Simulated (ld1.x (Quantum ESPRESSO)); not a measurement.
Pseudopotential generation for Bk (Z = 97): TM, PBE, scalar-relativistic.

ld1.x (Quantum ESPRESSO) 7.5 input, shortened:

```
&input
   title='Bk', zed=97., rel=1, dft='PBE', iswitch=3,
   config='[Rn] 5f8 6d0 7s0 7p0'
 /
 &inputp
   pseudotype=2, tm=.true., lloc=1,
   nlcc=.false.
 /
4
6S  1  0   2.00   0.00  2.10  2.10  0.0
6D  3  2   0.00   0.00  3.70  3.70  0.0
5F  4  3   8.00   0.00  1.45  1.45  0.0
6P  2  1   6.00   0.00  1.95  1.95  0.0
 &test
   configts(1)='5f8 6s2 6p6 6d0 7s0 7p0'
 /
```

Poles of the logarithmic derivatives, all-electron (AE) and pseudo (PS). s: poles at -1.3, 2.6 (AE) and -1.5, 1.7 (PS) Ry. p: poles at -3.7, -0.3, 4.0 (AE) and -3.7, -0.3, 3.5 (PS) Ry. d: poles at -1.6, 1.4 (AE) and -1.6, 1.3 (PS) Ry. f: poles at 0.4, 3.8 (AE) and 0.4, 4.1 (PS) Ry. Test radius 3.98 bohr.

- Cutoffs needed: 140 Ry and 180 Ry (the cutoffs (Ry, on a coarse ladder) from which the occupation-weighted sum of valence levels, in a spherical-Bessel basis at the reference potential, stays within 10 and 1 mRy of its value at 400 Ry)
- Ghost test: no extra level below or beside the all-electron valence levels (s, d, f, p tested) (spherical-Bessel basis up to 400 Ry, 20 bohr box)
- Largest excitation error: +1438 meV (all-electron minus pseudo) for 5f9 6s2 6p5 6d0 7s2 7p0, out of 7 test configurations

The calculation behind this took 2.1 s of wall time on one thread (processor not recorded).
